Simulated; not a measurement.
`[NH2][SnH2][SiH2]O` + CH₄ → `[CH3][SnH2][SiH2]O` + NH₃  (formal exchange of groups at the Sn–N bond)

Isolated molecules relaxed with PBE0-D4/def2-TZVP; ΔE leaves out vibrations. CBS: MP2 limit from def2 TZ/QZ plus the TZ coupled-cluster correction, frozen cores. This one scheme is used for every species. Functionals use def2-TZVPP. B3LYP here is the variant with VWN-RPA as its local correlation; programs differ in this. def2 core potentials past Kr. For Sn outer-core shells are correlated without core-valence functions, which leaves a few kJ/mol of doubt a bond. One conformer a species, not always the lowest.

| level | ΔE (kJ/mol) | difference from CCSD(T)/CBS |
| --- | --- | --- |
| PBE-D4 | 31.5 | 7.8 |
| r2SCAN-D4 | 31.1 | 7.4 |
| PBE0-D4 | 25.9 | 2.2 |
| B3LYP-D4 | 30.6 | 6.9 |
| ωB97X-V | 26.6 | 2.9 |
| ωB97M-V | 26.5 | 2.8 |
| PBE | 29.8 | 6.1 |
| r2SCAN | 30.9 | 7.2 |
| PBE0 | 24.6 | 0.9 |
| B3LYP | 27.6 | 3.9 |
| HF/def2-TZVPP | 13.7 | -10.0 |
| SCS-MP2/def2-TZVPP | 23.6 | -0.1 |
| CCSD(T)/def2-TZVPP | 23.3 | -0.4 |
| HF/def2-QZVPP | 12.9 | -10.8 |
| HF/CBS(def2) | 12.8 | -10.9 |
| CCSD/CBS(def2) | 20.5 | -3.2 |
| CCSD(T)/CBS | 23.7 | 0 |

Largest T1 diagnostic among the species: 0.013.

From PBE to PBE0 (25 % exact exchange), in def2-TZVPP and without D4, ΔE moves by −5.2 kJ/mol. In def2-TZVPP, CCSD(T) changes the Hartree–Fock value by +9.6 kJ/mol (the triples alone add +3.2 kJ/mol) and MP2 changes it by +10.9 kJ/mol.

CCSD(T)/CBS has its own doubt, a few kJ/mol and more with outer-core shells, so smaller differences from it don't rank the levels.

Wall times of runs on species here (4 to 12 atoms): B97M-V/def2-TZVPP single point (2 runs), 1 to 1.2 s each on 2 threads; r2SCAN-D4/def2-TZVPP single point (4 runs), 0.6 to 5 s each on 2 to 4 threads; wB97M-V/def2-TZVPP single point (4 runs), 0.9 to 14 s each on 2 to 4 threads; CCSD(T)/def2-TZVPP single point (4 runs), 0.55 s to 4.3 min each on 2 to 4 threads. They ran on various AMD EPYC and Arm Neoverse processors (where recorded). Some hosts were shared with other jobs. The program was a development build.
